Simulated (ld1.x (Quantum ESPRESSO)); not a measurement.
# astatine RRKJ: all-electron and pseudo phase curves

astatine, norm-conserving RRKJ (Kleinman–Bylander form), made with ld1.x (Quantum ESPRESSO) 7.5 (PBE, scalar-relativistic). Core [Xe] 4f14, reference 5d10 6s2 6p5. Waves: 6p (bound): rc 1.70 bohr; 5d (bound): rc 1.40 bohr; 6s (bound): rc 1.75 bohr. Local part: the s channel. Core correction: a·sin(br)/r model core, default radius (core density twice the valence density).

The phase is arctan(r·u′/u) with u = r·R(r), unwrapped; energies in Ry, scanned from -5 to 5 Ry. A pole is an energy at which the radial function vanishes at the test radius. The pseudo phase is shifted by a multiple of π to meet the all-electron one at the reference energy, and phase errors are pseudo minus all-electron; the curves can meet again beyond the range given. Levels narrower than the energy grid can be missing from the lists of poles.

Problem. For each channel, where are the poles, and over which energies does the pseudopotential scatter like the atom?

Solution.

```tsv
channel	radius (bohr)	reference energy (Ry)	poles, all-electron	poles, pseudo	unbroken range about the reference energy with phases within 0.05 rad	phase error 1 Ry above the reference energy (rad)
s	1.89	-1.42	3.06	2.66	below 4.8	-0.004
p	1.89	-0.49	none	4.94	below 1.2	-0.030
d	1.89	-2.91	-2.31	-2.29	below 0.9	+0.007
```

Phases in the p channel:

| E (Ry) | all-electron | pseudo |
| --- | --- | --- |
| -5.00 | 1.312 | 1.293 |
| -4.48 | 1.291 | 1.274 |
| -3.96 | 1.266 | 1.250 |
| -3.44 | 1.235 | 1.221 |
| -2.92 | 1.196 | 1.183 |
| -2.40 | 1.144 | 1.134 |
| -1.88 | 1.072 | 1.064 |
| -1.36 | 0.966 | 0.961 |
| -0.84 | 0.797 | 0.796 |
| -0.32 | 0.510 | 0.510 |
| 0.20 | 0.044 | 0.030 |
| 0.72 | -0.493 | -0.533 |
| 1.24 | -0.878 | -0.929 |
| 1.76 | -1.105 | -1.156 |
| 2.28 | -1.242 | -1.293 |
| 2.80 | -1.331 | -1.383 |
| 3.32 | -1.394 | -1.446 |
| 3.84 | -1.440 | -1.495 |
| 4.36 | -1.477 | -1.534 |
| 4.88 | -1.506 | -1.567 |

Cost: the run behind this took 5.4 s of wall time on one thread (processor not recorded).
